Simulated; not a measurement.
Basis sets compared for Mg(CCH)2 (C4H2Mg). Charge 0, multiplicity 1. Geometry PBE-D4/def2-SVP. The program on 4 threads of AMD EPYC 7R43 on a shared host; times are rough, and most runs start from earlier orbitals.

```xyz
7

Mg   -0.0046    0.0036    0.0033
C    -0.1025   -1.4199    1.4418
C    -0.1610   -2.2917    2.3165
H    -0.2133   -3.0556    3.0833
C     0.0976    1.4233   -1.4388
C     0.1635    2.2908   -2.3173
H     0.2204    3.0495   -3.0889
```

Binding counts from free atoms (Mg singlet, C triplet, H doublet) in the same basis, without a counterpoise term.

| level | functions | energy (Eh) | HOMO (eV) | LUMO (eV) | binding per atom (eV) | wall time |
| --- | --- | --- | --- | --- | --- | --- |
| PBE-D4/def2-SVP | 84 | -353.0705 | -6.42 | -1.48 | 4.65 | 0.5 s |
| PBE-D4/def2-TZVP | 168 | -353.3138 | -6.53 | -1.55 | 4.62 | 0.9 s |
| r2SCAN-D4/def2-TZVP | 168 | -353.5175 | -6.73 | -1.22 | 4.48 | 1.6 s |
| PBE0-D4/def2-SVP | 84 | -353.0952 | -7.62 | -0.75 | 4.52 | 0.55 s |
| PBE0-D4/def2-TZVP (with forces) | 168 | -353.3368 | -7.69 | -0.80 | 4.48 | 1.8 s |

Estimate the rows for PBE-D4/def2-TZVPD, r2SCAN-D4/def2-TZVPD, PBE0-D4/def2-TZVPD.


| level | functions | energy (Eh) | HOMO (eV) | LUMO (eV) | binding per atom (eV) | wall time |
| --- | --- | --- | --- | --- | --- | --- |
| PBE-D4/def2-TZVPD | 201 | -353.3148 | -6.55 | -1.58 | 4.62 | 1.3 s |
| r2SCAN-D4/def2-TZVPD | 201 | -353.5181 | -6.74 | -1.24 | 4.48 | 2.3 s |
| PBE0-D4/def2-TZVPD | 201 | -353.3376 | -7.70 | -0.85 | 4.48 | 1.9 s |
